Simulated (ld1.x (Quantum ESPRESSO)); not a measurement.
# Building the ultrasoft potential for Eu (BLYP, fully relativistic).

| Item | Value |
| --- | --- |
| Element | Eu |
| Generator | ld1.x (Quantum ESPRESSO) 7.5 |
| Type | ultrasoft |
| Functional | BLYP |
| Relativity | fully relativistic |
| Frozen core | [Kr] 4d10 |
| Valence charge | 17 |
| Reference configuration | 4f6.5 5s2 5p6 5d0.5 6s2 6p0 |
| Partial waves | 5s (bound): rcut 1.75, rcutus 2.05 bohr; 6s (bound): rcut 1.75, rcutus 2.05 bohr; 5p (bound): rcut 2.55, rcutus 3.05 bohr; 6p (bound, empty): rcut 2.55, rcutus 3.05 bohr; 5d (bound): rcut 2.85, rcutus 3.10 bohr; 5d channel at 0.2 Ry: rcut 2.85, rcutus 3.10 bohr; 4f (bound): rcut 0.75, rcutus 0.85 bohr; 4f channel at 0.45 Ry: rcut 0.75, rcutus 0.85 bohr |
| Local potential | all-electron potential smoothed inside 2.05 bohr (lloc = -1) |
| Core correction | none |
| Augmentation charge | PSQ, inside the norm-conserving radii |

Open shells are filled in proportion to 2j + 1 (rel_dist='average').

Question: Is the overlap operator S = 1 + Σ q|β⟩⟨β| positive definite (Bessel basis up to 400 Ry)?

Answer: No: its lowest eigenvalue is -14.534, in the s channel, so the generalised eigenproblem breaks down once the basis is large enough.

Test run stopped at test 1 of 7 (negative rho).

A Bessel basis up to 400 Ry misses an occupied level by 0.04 Ry, so cutoffs and ghosts were not judged. Its overlap operator is not positive definite in a basis up to 400 Ry (lowest eigenvalue s -14.53, p1/2 -0.56, p3/2 -0.43), so the file is unfit for use: the generalised eigenproblem breaks down once the basis is large enough, and its test numbers describe a broken file.

Timing: the run behind this took 4 s of wall time on one thread (processor not recorded).
